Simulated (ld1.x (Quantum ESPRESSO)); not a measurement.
LDA (PZ) ultrasoft dataset for Cr, scalar-relativistic all-electron reference.

ld1.x (Quantum ESPRESSO) 7.5 input, shortened:

```
&input
   title='Cr', zed=24., rel=1, dft='PZ', iswitch=3,
   config='[Ar] 3d5 4s1 4p0'
 /
 &inputp
   pseudotype=3, tm=.true., lloc=-1, rcloc=1.15,
   nlcc=.true., new_core_ps=.true.
 /
6
4S  1  0   1.00   0.00  2.45  2.65  0.0
4S  1  0   0.00   1.50  2.45  2.65  0.0
4P  2  1   0.00   0.00  3.10  3.40  0.0
4P  2  1   0.00   0.60  3.10  3.40  0.0
3D  3  2   5.00   0.00  1.05  1.20  0.0
3D  3  2   0.00   3.90  1.05  1.20  0.0
 &test
   configts(1)='3d5 4s1 4p0'
 /
```

All-electron outer shells of the reference configuration (LDA (PZ), scalar-relativistic, ld1.x):

```json
{"shell": "3s", "level (eV)": "-73.56", "outermost node (bohr)": "0.36", "outermost maximum (bohr)": "0.78"}
{"shell": "3p", "level (eV)": "-45.35", "outermost node (bohr)": "0.33", "outermost maximum (bohr)": "0.80"}
{"shell": "4s", "level (eV)": "-4.20", "outermost node (bohr)": "1.12", "outermost maximum (bohr)": "2.74"}
{"shell": "3d", "level (eV)": "-3.13", "outermost node (bohr)": "–", "outermost maximum (bohr)": "0.84"}
{"shell": "4p", "level (eV)": "-1.08", "outermost node (bohr)": "1.25", "outermost maximum (bohr)": "3.85"}
```

Task: Does the potential have ghost states?

Result: Ghost states, extra bound levels that the all-electron valence spectrum of the same l lacks: s at -168.7 eV, p at -4.6 eV. A true bound ghost makes a file unfit for plane-wave use.

Task: Is the overlap operator S = 1 + Σ q|β⟩⟨β| positive definite (Bessel basis up to 400 Ry)?

Result: Yes: its lowest eigenvalue is 0.30 (s channel).

Its largest configuration-test error is -3076 meV (3d2 4s0 4p0), which is poor. 1 of 9 tests not solved or not reliable. Not counted: 3d4 4s1 4p1 (solver errors, printed error -2.5 eV).

The calculation behind this took 1.5 s of wall time on one thread (processor not recorded).
